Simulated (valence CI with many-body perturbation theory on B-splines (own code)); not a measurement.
# E1 line list for Pa60+

Method: relativistic CI+MBPT: three valence electrons over a frozen Dirac-Fock core [Ar] 3d10, radial functions for each j: 11 s, 11 p, 10 d, 8 f, 5 g, 2 h, with the one-electron correlation potential Σ1 (screened to all orders), the two-electron term Σ2, the three-electron term Σ3, Breit, model QED; selected single and double excitations, second order for the rest, scaled by the run's own slope (own B-spline code, finite nucleus).

No measured spectrum was set against this ion. As an estimate, large intervals hold to a few tenths of a per cent, small ones and those within an open d or f shell to about a per cent.

Lines 151 to 200 of 555 in falling wavelength, among levels below 112.86 Ry, chosen from the strongest by gf and those to the six lowest levels. Wavelengths and rates use the calculated energies. Electric multipoles are in the length gauge, E1 and E2 with the static RPA response of the core. Weak lines are less certain than strong ones. Lines between different terms over intervals too small for the method are left out, as are lines whose strength nearly cancels. The highest levels of a list are the least certain.

Levels are named by their leading jj configuration (3d3/2^4 stands for four electrons in 3d with j = 3/2), which in mixed levels can hold well under half, so a name can repeat and another be missing. Letters in brackets count levels of one name in rising energy.

| λ vac (Å) | Upper | Lower | A (s⁻¹) | S (a.u.) |
| --- | --- | --- | --- | --- |
| 44.85 | (4s 4d3/2 4d5/2) J=7/2 [a] | (4s 4p3/2 4d3/2) J=5/2 [a] | 1.30e+11 | 4.63e-02 |
| 44.78 | (4s 4p1/2 4d5/2) J=3/2 | (4s 4p1/2 4p3/2) J=3/2 [b] | 1.69e+11 | 3.00e-02 |
| 44.76 | (4s 4d5/2 4f7/2) J=9/2 | (4s 4p3/2 4f7/2) J=7/2 [a] | 2.97e+11 | 1.31e-01 |
| 44.73 | (4s 4d5/2^2) J=1/2 | (4s 4p3/2 4d5/2) J=3/2 [b] | 9.14e+11 | 8.08e-02 |
| 44.70 | (4s 4d5/2^2) J=3/2 | (4s 4p3/2 4d5/2) J=1/2 | 5.87e+11 | 1.04e-01 |
| 44.70 | (4p1/2 4d3/2 4d5/2) J=5/2 [a] | (4p1/2 4p3/2 4d3/2) J=5/2 [a] | 3.11e+11 | 8.23e-02 |
| 44.68 | (4s 4d5/2 4f5/2) J=7/2 [a] | (4s 4d3/2 4d5/2) J=5/2 [b] | 2.13e+11 | 7.52e-02 |
| 44.60 | (4s 4d5/2 4f5/2) J=3/2 [b] | (4s 4p3/2 4f5/2) J=5/2 [b] | 2.41e+11 | 4.22e-02 |
| 44.56 | (4p1/2 4d3/2 4d5/2) J=3/2 | (4p1/2 4p3/2 4d3/2) J=3/2 [a] | 4.18e+11 | 7.30e-02 |
| 44.50 | (4p1/2^2 4d5/2) J=5/2 | (4p1/2^2 4p3/2) J=3/2 | 5.80e+11 | 1.51e-01 |
| 44.49 | (4s 4d3/2 4d5/2) J=3/2 [b] | (4s 4p3/2 4d3/2) J=3/2 [b] | 4.09e+11 | 7.12e-02 |
| 44.48 | (4p1/2 4d5/2^2) J=1/2 | (4p1/2 4p3/2 4d5/2) J=1/2 | 3.70e+11 | 3.21e-02 |
| 44.44 | (4s 4d5/2 4f5/2) J=5/2 [a] | (4s 4d3/2 4d5/2) J=5/2 [b] | 1.35e+11 | 3.50e-02 |
| 44.44 | (4s 4d5/2 4f5/2) J=9/2 | (4s 4p3/2 4f5/2) J=7/2 [a] | 7.90e+11 | 3.42e-01 |
| 44.42 | (4p1/2 4d5/2^2) J=1/2 | (4p1/2 4p3/2 4d5/2) J=3/2 [b] | 1.03e+12 | 8.92e-02 |
| 44.42 | (4s 4d5/2 4f5/2) J=11/2 | (4s 4p3/2 4f7/2) J=9/2 [a] | 8.10e+11 | 4.21e-01 |
| 44.37 | (4p1/2 4p3/2 4d5/2) J=3/2 [b] | (4p1/2 4p3/2^2) J=1/2 | 6.23e+11 | 1.07e-01 |
| 44.36 | (4s 4d3/2 4d5/2) J=5/2 [a] | (4s 4p3/2 4d3/2) J=5/2 [a] | 2.18e+11 | 5.65e-02 |
| 44.33 | (4s 4p3/2 4d5/2) J=5/2 [a] | (4s 4p3/2^2) J=5/2 | 5.75e+11 | 1.48e-01 |
| 44.31 | (4p1/2 4p3/2 4d5/2) J=1/2 | (4p1/2 4p3/2^2) J=1/2 | 8.53e+11 | 7.32e-02 |
| 44.28 | (4s 4d3/2 4d5/2) J=5/2 [a] | (4s 4p3/2 4d3/2) J=3/2 [a] | 1.73e+11 | 4.46e-02 |
| 44.24 | (4p1/2 4d3/2 4d5/2) J=1/2 | (4p1/2 4p3/2 4d3/2) J=1/2 [a] | 6.42e+11 | 5.48e-02 |
| 44.13 | (4s 4p3/2 4d5/2) J=1/2 | (4s 4p3/2^2) J=1/2 | 9.28e+11 | 7.87e-02 |
| 44.08 | (4s 4d5/2^2) J=9/2 | (4s 4p3/2 4d5/2) J=7/2 [a] | 8.68e+11 | 3.67e-01 |
| 44.03 | (4s 4d5/2 4f5/2) J=7/2 [a] | (4s 4p3/2 4f5/2) J=5/2 [a] | 6.11e+11 | 2.06e-01 |
| 43.92 | (4s 4p1/2 4d5/2) J=7/2 | (4s 4p1/2 4p3/2) J=5/2 | 6.14e+11 | 2.06e-01 |
| 43.90 | (4s 4d5/2^2) J=1/2 | (4s 4p3/2 4d5/2) J=1/2 | 4.77e+11 | 3.98e-02 |
| 43.78 | (4s 4d5/2 4f5/2) J=3/2 [a] | (4s 4p3/2 4f5/2) J=1/2 | 2.50e+11 | 4.14e-02 |
| 43.75 | (4s^2 4d5/2) J=5/2 | (4s^2 4p3/2) J=3/2 | 8.02e+11 | 1.99e-01 |
| 43.70 | (4s 4d5/2 4f5/2) J=5/2 [a] | (4s 4p3/2 4f5/2) J=3/2 [a] | 3.23e+11 | 7.99e-02 |
| 43.66 | (4s 4d5/2 4f5/2) J=9/2 | (4s 4d3/2 4d5/2) J=7/2 [b] | 1.78e+11 | 7.30e-02 |
| 43.66 | (4p3/2^2 4d5/2) J=3/2 | (4p3/2^3) J=3/2 | 1.25e+12 | 2.05e-01 |
| 43.60 | (4s 4p1/2 4f5/2) J=5/2 [b] | (4s 4p1/2 4d3/2) J=3/2 [b] | 3.41e+11 | 8.36e-02 |
| 43.56 | (4s 4d5/2 4f7/2) J=9/2 | (4s 4p3/2 4f7/2) J=9/2 [a] | 2.34e+11 | 9.55e-02 |
| 43.56 | (4s 4d3/2 4d5/2) J=3/2 [a] | (4s 4p3/2 4d3/2) J=1/2 [a] | 3.68e+11 | 6.01e-02 |
| 43.54 | (4s 4d5/2^2) J=5/2 | (4s 4p3/2 4d5/2) J=3/2 [a] | 1.84e+11 | 4.50e-02 |
| 43.53 | (4s 4d3/2 4d5/2) J=3/2 [a] | (4s 4p3/2 4d3/2) J=3/2 [a] | 3.20e+11 | 5.20e-02 |
| 43.49 | (4p1/2 4p3/2 4d5/2) J=7/2 [b] | (4p1/2 4p3/2^2) J=5/2 | 1.14e+12 | 3.72e-01 |
| 43.48 | (4s 4d5/2^2) J=7/2 | (4s 4p3/2 4d5/2) J=7/2 [b] | 3.05e+11 | 9.90e-02 |
| 43.47 | (4p1/2 4p3/2 4d5/2) J=5/2 [b] | (4p1/2 4p3/2^2) J=5/2 | 1.82e+11 | 4.42e-02 |
| 43.44 | (4s 4p1/2 4d5/2) J=5/2 [a] | (4s 4p1/2 4p3/2) J=3/2 [a] | 7.57e+11 | 1.84e-01 |
| 43.40 | (4p1/2 4p3/2 4f5/2) J=5/2 [b] | (4p1/2 4p3/2 4d3/2) J=3/2 [b] | 6.99e+11 | 1.69e-01 |
| 43.36 | (4s 4d5/2 4f5/2) J=1/2 | (4s 4p3/2 4f5/2) J=1/2 | 6.62e+11 | 5.33e-02 |
| 43.36 | (4s 4d5/2^2) J=5/2 | (4s 4p3/2 4d5/2) J=7/2 [a] | 1.25e+11 | 3.01e-02 |
| 43.33 | (4p1/2 4p3/2 4f5/2) J=3/2 [c] | (4p1/2 4p3/2 4d3/2) J=1/2 [b] | 4.24e+11 | 6.81e-02 |
| 43.32 | (4s 4p3/2 4d5/2) J=3/2 [b] | (4s 4p3/2^2) J=1/2 | 7.09e+11 | 1.14e-01 |
| 43.31 | (4s 4d5/2 4f5/2) J=7/2 [b] | (4s 4d3/2 4d5/2) J=5/2 [b] | 2.84e+11 | 9.10e-02 |
| 43.31 | (4s 4p3/2 4d5/2) J=5/2 [b] | (4s 4p3/2^2) J=3/2 | 1.43e+12 | 3.45e-01 |
| 43.28 | (4s 4d5/2 4f5/2) J=3/2 [a] | (4s 4p3/2 4f5/2) J=5/2 [a] | 2.10e+11 | 3.36e-02 |
| 43.26 | (4p1/2 4d5/2^2) J=5/2 | (4p1/2 4p3/2 4d5/2) J=5/2 [a] | 6.26e+11 | 1.50e-01 |

Run time: the calculation behind this took 1.7 min of wall time on one thread of Arm Neoverse V1. The host was shared with other jobs.
